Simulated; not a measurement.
Reaction (redistribution): `[F][AlH][O][SiH3]` + `FC([SiH3])B[SiH3]` → `[F][AlH][CH](F)[SiH3]` + `[SiH3]BO[SiH3]`

Calculated with an electronic-structure code (gas phase, PBE0-D4/def2-TZVP geometries, no zero-point term in ΔE). CBS: MP2 limit from def2 TZ/QZ plus the TZ coupled-cluster correction, frozen cores. This one scheme is used for every species. DFT in def2-TZVPP. B3LYP here is the variant with VWN-RPA as its local correlation; programs differ in this. One conformer a species, not always the lowest.

```tsv
level	ΔE (kJ/mol)	difference from CCSD(T)/CBS
PBE-D4	62.7	-1.2
r2SCAN-D4	71.6	7.7
B3LYP-D4	58.9	-5.0
r2SCAN	70.8	6.9
PBE0	61.9	-2.0
SCS-MP2/def2-TZVPP	63.2	-0.7
HF/def2-QZVPP	50.1	-13.8
MP2/def2-QZVPP	70.0	6.1
HF/CBS(def2)	50.2	-13.7
MP2/CBS(def2)	69.8	5.9
CCSD(T)/CBS	63.9	0
```

Largest T1 diagnostic among the species: 0.014.

The D4 term adds +5.7 kJ/mol with B3LYP and +3.0 kJ/mol with PBE0; it sums over pairs of atoms, weighted by their polarisabilities, and B3LYP, whose exchange is more repulsive, gets the larger term. In def2-TZVPP, CCSD(T) changes the Hartree–Fock value by +14.4 kJ/mol (the triples alone add +1.6 kJ/mol) and MP2 changes it by +20.4 kJ/mol.

CCSD(T)/CBS has its own doubt, a few kJ/mol and more with outer-core shells, so smaller differences from it don't rank the levels.

Wall-clock times of runs on species here (8 to 13 atoms): PBE-D4/def2-TZVPP single point (4 runs), 2.4 to 3.6 s each on 2 to 4 threads; CCSD(T)/def2-TZVPP single point (4 runs), 2.3 s to 9.7 min each on 2 to 4 threads, plus one NVIDIA H100 GPU for one of the runs. They ran on various AMD EPYC, Arm Neoverse and Intel Xeon processors. The hosts and some GPUs were shared with other jobs. The program was a development build.
